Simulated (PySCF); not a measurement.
**Finite-field polarisability of Au²⁺ (gold, charge +2)**

[Xe] 4f14 5d9, 2D determinant. All numbers are calculated (PySCF 2.14, a scalar-relativistic core potential, in def2-QZVPPD with the def2 core potential (60 electrons)). Frozen: 5s2 5p6. Energy changes in a uniform field (μhartree):

```tsv
axis	F (au)	HF	MP2	CCSD	CCSD(T)
x	0.0051	-100.888	-104.163	-103.995	-104.856
x	0.0102	-403.653	-416.806	-416.133	-419.589
z	0.0049	-98.607	-101.600	-101.329	-102.180
z	0.0098	-394.512	-406.494	-405.406	-408.814
```

By symmetry the remaining axis equals x.

(1) Derive α along x at CCSD(T) from the two fields.

(2) And the mean polarisability at each level?

Spin-orbit coupling, absent here, splits the open shell strongly.

Results:

(1) With ΔE = −αF²/2 − γF⁴/24, α = −(16 ΔE(F) − ΔE(2F))/(6F²) = 8.062 bohr³.

(2) The components xx, yy, zz at CCSD(T) are 8.062, 8.062, 8.511, the third axis being equal by symmetry to one of the two computed. Means: HF 7.909, MP2 8.160, CCSD 8.144, CCSD(T) 8.211 bohr³.
